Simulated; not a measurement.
Question: These are the eigenvalues of the occupied orbitals of an atom or ion with whole-number occupations (eV). All-electron calculation, scalar-relativistic Kohn-Sham, LDA (Slater exchange, VWN5 correlation), spin-polarised, spherical densities, finite nucleus; Fermi nuclear charge, rms radius of each element as measured or else 0.836 A^(1/3) + 0.57 fm. Program: a radial shooting solver on a logarithmic mesh with Libxc functionals.

orbital  eigenvalue
1s up     -145565.0
1s down   -145564.8
2s up     -30635.42
2s down   -30630.67
2p up     -25247.38
2p down   -25243.07
3s up     -10163.49
3s down   -10160.23
3p up     -8684.537
3p down   -8681.031
3d up     -7587.351
3d down   -7582.870
4s up     -4620.872
4s down   -4610.557
4p up     -4088.673
4p down   -4078.580
4d up     -3654.737
4d down   -3644.555

Which element is it, and in what charge state? The configuration may be excited. Open shells, if any, are filled with parallel spins first.

Answer: Z = 100, fermium, charge +57: Fm57+ in [Kr] 4d7. The list shows which subshells hold electrons but not how many an open one holds; the 1s level, -5349.4 hartree, gives Z - s = 103.4 by -(Z - s)^2/2, which with screening and relativity narrows Z to a few neighbours, and the depths of the outer levels then fix element, charge and occupations together.

Time and hardware: the run behind this took 0.18 s on one thread (processor not recorded).
